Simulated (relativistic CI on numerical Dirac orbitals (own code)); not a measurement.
Electric-dipole transitions in At⁷⁹⁺

Calculated at this level of theory: Dirac-Coulomb-Breit CI, orbitals from a KLI potential per configuration, a model potential for QED, unscaled Slater integrals (own radial code, finite nucleus).

CI space (outside the closed core 1s2): 2s²2p², 2s2p³, 2p⁴, 2s²2p3s, 2p³3s, 2s²2p3p, 2p³3p, 2p³3d, 2s²2p3d, 2s2p²3s, 2s2p²3p, 2s2p²3d, 2s²2p4s, 2s²2p4p, 2s²2p4d, 2s²2p4f, 2s²3s², 2s²3s3p, 2s²3s3d, 2s2p²4s, 2s²2p5s, 2s²3p², 2s²2p5p, 2s²2p5d, 2s2p²4p, 2s²2p5f, 2s²2p5g, 2s²3p3d, 2s2p²4d, 2s2p²4f, 2s2p3s², 2s²3d², 2s2p3s3p, 2s2p3s3d, 2s2p3p², 2s2p3p3d. Levels of other configurations are missing.

```tsv
λ vac (nm)	Lower	Upper	A (s⁻¹)	gf	Branching (%)
0.07936	2s²2p² ³P1 [2]	2s²2p3d ³D°2 [69]	1.38e+15	6.49e-01	45.0
0.07940	2s²2p² ¹D2 [3]	2s²2p3d ³F°3 [70]	2.73e+15	1.81e+00	96.7
0.07951	2s2p³ ¹D°2 [12]	2s2p²3d ³F3 [201]	2.70e+15	1.79e+00	96.3
0.07958	2s2p³ ³D°3 [9]	2s2p²3d ³F4 [191]	2.78e+15	2.37e+00	98.9
0.07962	2s²2p² ³P0 [1]	2s²2p3d ³D°1 [32]	3.64e+15	1.04e+00	88.4
0.07967	2s2p³ ³P°2 [4]	2s2p²3d ³P1 [97]	3.34e+15	9.52e-01	89.5
0.07973	2s2p³ ³P°2 [4]	2s2p²3d ³D2 [93]	3.03e+15	1.44e+00	85.1
0.07977	2s2p³ ¹P°1 [5]	2s2p²3d ³F2 [103]	3.53e+15	1.69e+00	95.0
0.07977	2s2p³ ¹P°1 [5]	2s2p²3d ³D1 [102]	3.16e+15	9.05e-01	88.1
0.07977	2s2p³ ³P°2 [4]	2s2p²3d ³D3 [92]	2.90e+15	1.93e+00	92.9
0.07995	2p⁴ ³P2 [14]	2p³3d ³D°2 [237]	3.36e+15	1.61e+00	93.1
0.07997	2p⁴ ³P2 [14]	2p³3d ³F°3 [236]	3.10e+15	2.08e+00	93.3
0.09459	2s2p³ ³P°2 [16]	2s2p²3d ³D3 [216]	2.43e+15	2.28e+00	91.1
0.09475	2s²2p² ³P2 [6]	2s2p²3p ³D°3 [83]	1.41e+15	1.33e+00	79.8
0.09486	2s²2p² ³P2 [6]	2s²2p3d ³D°3 [81]	3.07e+15	2.90e+00	94.6
0.09496	2s²2p² ³P2 [6]	2s²2p3d ³P°2 [78]	1.62e+15	1.09e+00	93.3
0.09505	2s²2p² ³P1 [2]	2s²2p3d ³P°2 [33]	2.39e+15	1.62e+00	89.7
0.09511	2s2p³ ¹P°1 [17]	2s2p²3d ³P2 [222]	4.52e+15	3.06e+00	93.7
0.09514	2s²2p² ¹D2 [3]	2s²2p3d ³F°3 [34]	2.72e+15	2.59e+00	100.0
0.09515	2s2p³ ⁵S°2 [8]	2s2p²3d ³F3 [107]	3.61e+15	3.43e+00	95.7
0.09518	2s2p³ ⁵S°2 [8]	2s2p²3d ³P2 [106]	1.83e+15	1.24e+00	76.3
0.09519	2s2p³ ³D°3 [9]	2s2p²3d ³F4 [111]	3.48e+15	4.25e+00	99.5
0.09522	2s2p³ ³D°3 [9]	2s2p²3d ³D3 [110]	2.09e+15	1.99e+00	78.5
0.09526	2s2p³ ³P°2 [16]	2s2p²3d ³D2 [210]	3.63e+15	2.47e+00	91.7
0.09526	2s²2p² ¹S0 [7]	2s²2p3d ¹P°1 [84]	2.53e+15	1.03e+00	88.5
0.09527	2s2p³ ³P°2 [4]	2s2p²3d ³D3 [39]	2.73e+15	2.60e+00	100.0
0.09527	2p⁴ ¹D2 [19]	2p³3d ³F°3 [266]	2.07e+15	1.97e+00	95.1
0.09532	2s2p³ ³S°1 [11]	2s2p²3d ³P2 [117]	3.50e+15	2.39e+00	86.9
0.09536	2s2p³ ³P°2 [16]	2s2p²3d ³D3 [209]	2.52e+15	2.41e+00	97.8
0.09537	2s2p³ ¹D°2 [12]	2s2p²3d ¹F3 [118]	3.83e+15	3.66e+00	97.8
0.09559	2p⁴ ¹D2 [19]	2p³3d ¹D°2 [262]	3.61e+15	2.47e+00	93.3
0.09561	2p⁴ ³P2 [14]	2p³3d ³D°3 [131]	4.42e+15	4.24e+00	98.6
0.09561	2p⁴ ¹D2 [19]	2p³3d ¹F°3 [261]	3.22e+15	3.09e+00	96.9
0.09561	2p⁴ ³P1 [18]	2p³3d ³D°2 [255]	3.36e+15	2.30e+00	90.0
0.09591	2s2p³ ¹P°1 [5]	2s2p²3d ³D2 [40]	2.44e+15	1.69e+00	90.3
0.27424	2s²2p3d ³F°2 [31]	2s²2p4f ³G3 [147]	5.66e+14	4.47e+00	92.7
0.27462	2s²2p3d ³F°3 [70]	2s²2p4f ³G4 [300]	5.45e+14	5.54e+00	89.2
0.27524	2s2p²3d ³D2 [38]	2s2p²4f ³F°3 [159]	5.59e+14	4.44e+00	91.9
0.27591	2s²2p3d ³D°1 [32]	2s²2p4f ³F2 [148]	5.07e+14	2.89e+00	81.1
0.28410	2s2p²3d ³G5 [108]	2s2p²4f ³H°6 [360]	5.71e+14	8.98e+00	99.6
0.28526	2s²2p3d ³P°2 [33]	2s²2p4f ³D3 [150]	5.29e+14	4.52e+00	88.7
0.28563	2s²2p3d ³F°3 [34]	2s²2p4f ³G4 [149]	5.75e+14	6.34e+00	97.1
0.28573	2s2p²3d ³D3 [39]	2s2p²4f ³F°4 [161]	5.74e+14	6.33e+00	97.2
0.28695	2s2p²3d ³D2 [40]	2s2p²4f ³F°3 [162]	5.44e+14	4.70e+00	92.5
0.38574	2s²2p² ¹D2 [3]	2s2p³ ¹D°2 [12]	7.18e+13	8.01e-01	92.6
```

Terms are leading LS components. Brackets give the number of a level in order of energy, since labels repeat. The list gives strong lines, with weight on those to low levels, without lines whose two gauges differ by over a factor of 2.5, among the lowest 400 of 791 levels, so that lines to higher ones, which can be the strongest, are missing. Levels whose partners in the same complex of configurations lie outside the list can be far off, and so can their lines. Rates are taken at the computed energies, electric ones in the length gauge.

At this charge energies of transitions that change n are usually good to better than 1 %, and those within a shell (Δn = 0) to a few per cent.

LS names give the leading component of a level, which can be under half, so a name can repeat, a term be missing and a line seem to break the LS rules.

Time and hardware: the calculation behind this needed 4.2 s of wall time on one thread (processor not recorded).
